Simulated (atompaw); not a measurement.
**Mg (Z = 12): PAW (atompaw) pseudisation with PBE, scalar-relativistic reference atom.**

atompaw 4.2.0.5 was run on this input:

```
Mg 12
GGA-PBE scalarrelativistic loggrid 1500 logderivrange -8 5 326
3 3 0 0 0 0
3 0 1.5
3 1 0.5
0 0 0
c
v
v
v
v
1
1.30 1.10 0.95 1.15
n
n
custom rrkj vanderbiltortho sinc
2 0 troulliermartins
1.05
1.30
0.60
1.30
PWSCFOUT
UPFDX 0.0125d0 UPFXMIN -7.d0 UPFZMESH 12.d0
END
```

Command:

```bash
atompaw < Mg.input > Mg.log
```

The program printed (summary file):

```
[... start of the log left out ...]
   3  1      5.0000000E-01 -1.2695073E-01

 Total energy
   Total                    :     -400.43347989435028
   Valence                  :     -141.16309598131977

 PAW parameters:
       lmax =            1
         rc =    1.3093946162118042
        irc =          974
   rc_shape =    1.1023980993389295
    rc_vloc =   0.95014748466531818
    rc_core =    1.1553688038296428
   Vloc: Norm-conserving Troullier-Martins with l= 2;e=   0.0000E+00
   Projector type: RRKJ pseudization + Vanderbilt ortho.
   Sinc^2 compensation charge shape zeroed at   1.1024E+00

 Number of basis functions     4
 No.   n  nodes  l      Energy         Cp coeff         Occ
  1    2    1    0   -0.5947459E+01 -0.8264338E+00  0.2000000E+01
  2    3    2    0   -0.3837657E+00 -0.3214511E+01  0.1500000E+01
  3    2    0    1   -0.3504544E+01 -0.5859423E+00  0.6000000E+01
  4    3    1    1   -0.1269507E+00 -0.9540784E+01  0.5000000E+00

 Eigenvalues of overlap operator (in the basis of projectors):
    1       -3.75740886E-01
    2       -1.05948949E-01
    3        3.54568629E+01
    4        1.33205346E+03

The overlap operator has at least one negative eigenvalue!
It might be not positive definite...
Program is stopping.
This probably means that your projectors are too similar
or that your PAW basis is incomplete.
Advice: try to change your input parameters (f.i. : reference energies).
```

The run stopped because the overlap operator built from these waves and projectors is not positive definite.

The run took about 0.71 s on one core of a shared server CPU.
